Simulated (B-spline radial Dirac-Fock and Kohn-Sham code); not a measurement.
## Two-hole binding energies of Rf¹⁰⁺

System: Rf¹⁰⁺, [Rn] 5f8 (tabulated as the ground configuration, which this calculation does not bear out).

The run's input, task.json:

```json
{"items": [{
  "Z": 104,
  "q": 10,
  "cfg": [[1, 0, 2], [2, 0, 2], [2, 1, 6], [3, 0, 2], [3, 1, 6], [3, 2, 10], [4, 0, 2], [4, 1, 6], [4, 2, 10], [4, 3, 14], [5, 0, 2], [5, 1, 6], [5, 2, 10], [5, 3, 8], [6, 0, 2], [6, 1, 6]],
  "A": 267,
  "rrms": 5.9532,
  "do": ["binding", "quiet", "double"]
}]}
```

Launch: `python xray_run.py task.json out`

Calculated with an atomic code on a B-spline grid, using ΔSCF Dirac-Fock with Breit, self-energy and vacuum polarisation, finite nucleus, configuration average. U is the two-hole binding energy less the two single-hole energies, the effective repulsion of the holes after relaxation. Each two-hole energy is an average over J within one jj subconfiguration.

```tsv
holes	E(a) (eV)	E(b) (eV)	E(ab) (eV)	U (eV)
1s⁻²	156994.3	156994.3	316602.5	2613.9
1s⁻¹ 2p1/2⁻¹	156994.3	30170.1	188004.4	840.0
1s⁻¹ 3p3/2⁻¹	156994.3	6231.9	163412.2	186.1
2s⁻¹ 2p1/2⁻¹	31175.0	30170.1	61754.3	409.1
2p1/2⁻²	30170.1	30170.1	?	?
2p1/2⁻¹ 2p3/2⁻¹	30170.1	23069.8	53657.9	418.0
2p1/2⁻¹ 3p3/2⁻¹	30170.1	6231.9	36566.6	164.6
3p3/2⁻²	6231.9	6231.9	12573.9	110.2
4d3/2⁻²	1440.5	1440.5	2933.8	52.7
4d3/2⁻¹ 4d5/2⁻¹	1440.5	1358.5	2851.6	52.6
4f7/2⁻²	890.6	890.6	1835.7	54.5
5p3/2⁻²	518.3	518.3	1066.4	29.8
5d3/2⁻¹ 5d5/2⁻¹	377.1	357.6	763.1	28.4
5d5/2⁻²	357.6	357.6	743.0	27.9
```

Question: Give the missing two-hole energy and U.

Answer: E(ab) = 60908.0 eV and U = 567.8 eV.
